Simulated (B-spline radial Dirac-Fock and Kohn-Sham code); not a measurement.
**Magnetic form factor of the 5f shell of Fm¹⁶⁺**

System: the Fm¹⁶⁺ ion in the configuration [Xe] 4f14 5d10 5f4 6s2.

Input file task.json (cfg lists n, l and occupation; rrms is the nuclear radius in fm):

```json
{"items": [{
  "Z": 100,
  "q": 16,
  "cfg": [[1, 0, 2], [2, 0, 2], [2, 1, 6], [3, 0, 2], [3, 1, 6], [3, 2, 10], [4, 0, 2], [4, 1, 6], [4, 2, 10], [4, 3, 14], [5, 0, 2], [5, 1, 6], [5, 2, 10], [5, 3, 4], [6, 0, 2]],
  "A": 257,
  "rrms": 5.8852,
  "do": ["scatter"],
  "s": [0.0, 0.04, 0.05, 0.06, 0.08, 0.1, 0.13, 0.16, 0.21, 0.27, 0.34, 0.43, 0.55, 0.7, 0.9, 1.14, 1.45, 1.85, 2.36, 3.0, 3.82, 4.87, 6.2],
  "pz": [0, 0.1, 0.2, 0.3, 0.4, 0.5, 0.6, 0.8, 1.0, 1.2, 1.4, 1.6, 1.8, 2.0, 2.5, 3.0, 4.0, 5.0, 7.0, 10.0, 15.0, 20.0, 30.0, 40.0, 60.0, 100.0],
  "hv_scatter": [1000, 5000, 10000, 17479.3, 30000, 50000, 200000, 500000]
}]}
```

Launch: `python xray_run.py task.json out`

Level of theory: Dirac-Fock orbitals of the configuration average with a finite nucleus; an atomic code on a B-spline grid. ⟨j_K⟩ is the integral of the 5f radial density with the spherical Bessel function j_K(4πsr), s = sin θ/λ.

Hund's rules give S = 2, L = 6, J = 4 for 5f4, so g = 0.600, and the dipole approximation is F = ⟨j0⟩ + C₂⟨j2⟩ with C₂ = (2 − g)/g = 2.333.

| s (Å⁻¹) | ⟨j0⟩ | ⟨j2⟩ | ⟨j4⟩ | ⟨j6⟩ | F (dipole) |
| --- | --- | --- | --- | --- | --- |
| 0 | 1.0000 | 0.0000 | 0.0000 | 0.0000 | 1.0000 |
| 0.04 | 0.9906 | 0.0037 | 0.0000 | 0.0000 | 0.9994 |
| 0.05 | 0.9854 | 0.0058 | 0.0000 | 0.0000 | 0.9990 |
| 0.06 | 0.9791 | 0.0083 | 0.0000 | 0.0000 | 0.9985 |
| 0.08 | 0.9631 | 0.0147 | 0.0001 | 0.0000 | 0.9973 |
| 0.1 | 0.9428 | 0.0226 | 0.0002 | 0.0000 | 0.9956 |
| 0.13 | 0.9051 | 0.0372 | 0.0005 | 0.0000 | 0.9920 |
| 0.16 | 0.8595 | 0.0546 | 0.0012 | 0.0000 | 0.9868 |
| 0.21 | 0.7692 | 0.0877 | 0.0033 | 0.0001 | 0.9738 |
| 0.27 | 0.6453 | 0.1302 | 0.0083 | 0.0003 | 0.9490 |
| 0.34 | 0.4933 | 0.1763 | 0.0181 | 0.0011 | 0.9047 |
| 0.43 | 0.3106 | 0.2191 | 0.0373 | 0.0036 | 0.8217 |
| 0.55 | 0.1237 | 0.2354 | 0.0699 | 0.0111 | 0.6730 |
| 0.7 | 0.0008 | 0.1979 | 0.1071 | 0.0281 | 0.4627 |
| 0.9 | -0.0255 | 0.1072 | 0.1257 | 0.0564 | 0.2246 |
| 1.14 | 0.0127 | 0.0244 | 0.1003 | 0.0783 | 0.0696 |
| 1.45 | 0.0409 | -0.0066 | 0.0449 | 0.0724 | 0.0256 |

Radial moments of the shell: ⟨r²⟩ = 0.7967, ⟨r⁴⟩ = 0.9585, ⟨r⁶⟩ = 1.606 in powers of bohr.

Values without a named source are computed, but for edge energies of neutral atoms, which are taken from tables.
